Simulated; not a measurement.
Gas-phase electronic energies from the program, PBE0-D4/def2-TZVP geometries. CCSD(T)/CBS is the MP2 limit (def2-TZVPP, def2-QZVPP) plus CCSD(T) − MP2 in def2-TZVPP, frozen cores. This one scheme is used for every species. Double bonds are as drawn, so ΔE can hold a change between cis and trans. DFT in def2-TZVPP. For Br outer-core shells are correlated without core-valence functions, which leaves a few kJ/mol of doubt a bond. Scalar relativity is left out up to krypton. One conformer a species, not always the lowest.

Consider the formal exchange of groups at the Al–O bond: `[AlH2][O][SiH2]S` + `C/C=C(\C)Br` → `C/C=[C](\[AlH2])Br` + `CO[SiH2]S`.

CCSD(T)/CBS gives +222.7 kJ/mol.

**Question.** Another level gave +207.9 kJ/mol. Which?
A. PBE/def2-TZVPP
B. r2SCAN-D4/def2-TZVPP
C. MP2/def2-TZVPP
D. SCS-MP2/def2-TZVPP

**Answer.** A. PBE 207.9, r2SCAN-D4 220.5, MP2/def2-TZVPP 231.6, SCS-MP2/def2-TZVPP 227.6 kJ/mol.

Largest T1 diagnostic among the species: 0.012.

From PBE to PBE0 (25 % exact exchange), in def2-TZVPP and without D4, ΔE moves by +6.3 kJ/mol.

CCSD(T)/CBS has its own doubt, a few kJ/mol and more with outer-core shells, so smaller differences from it don't rank the levels.

Wall-clock times of runs on species here: CCSD(T)/def2-TZVPP single point (4 runs), 2 s to 6.3 min each. They ran on 2 to 4 threads of various AMD EPYC and Arm Neoverse processors, plus one NVIDIA H100 GPU for one of the runs. Shared hosts and GPUs; development build.
